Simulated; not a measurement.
The fermium anion Fm- inside a hard spherical wall (all orbitals vanish at R), configuration held at [Rn] 5f13 7s2 and not refilled when levels cross. Calculated with a radial shooting solver on a logarithmic mesh with Libxc functionals: scalar-relativistic Kohn-Sham, PBE, spin-polarised, spherical densities, finite nucleus; open shells are filled with parallel spins first (spin-orbit coupling, left out, can overturn this in heavy ions); Fermi nuclear charge, rms radius 5.89 fm (estimated from 0.836 A^(1/3) + 0.57 fm). Eigenvalues in eV for spin up, with the zero of energy where the potential of the charges vanishes at infinity; a dash marks a level that is unbound or too diffuse for the functional's potential to be trusted. A positive occupied level is held by the wall or, in an anion where self-interaction has pushed it up, behind a barrier. The pressure on the wall is -dE/dV.

R (bohr)  E (hartree)  kinetic (hartree)    e(6s)    e(6p)   e(7s)  e(7p, empty)   e(5f)  e(6d, empty)  pressure (GPa)
15        -34692.7461          42386.577  -51.795  -17.492   0.739             -   3.134             -          0.0166
12        -34692.7394          42386.575  -51.036  -16.782   1.128             -   3.894             -          0.0579
8         -34692.6909          42386.759  -49.102  -14.899   2.669         5.832   5.804         6.681            1.17
6         -34692.5495          42387.262  -46.569  -12.491   5.602        10.911   8.318         9.955            9.07
5         -34692.3209          42388.085  -44.123  -10.249   9.380        17.265  10.795        13.229            33.7
2.5       -34683.0540          42424.314  -11.572   24.087  95.887        134.69  47.317        63.949            6720

Run times: 6 timed runs behind this took 0.24 to 1.6 s of wall time each (median 0.31 s), on one thread (processor not recorded).
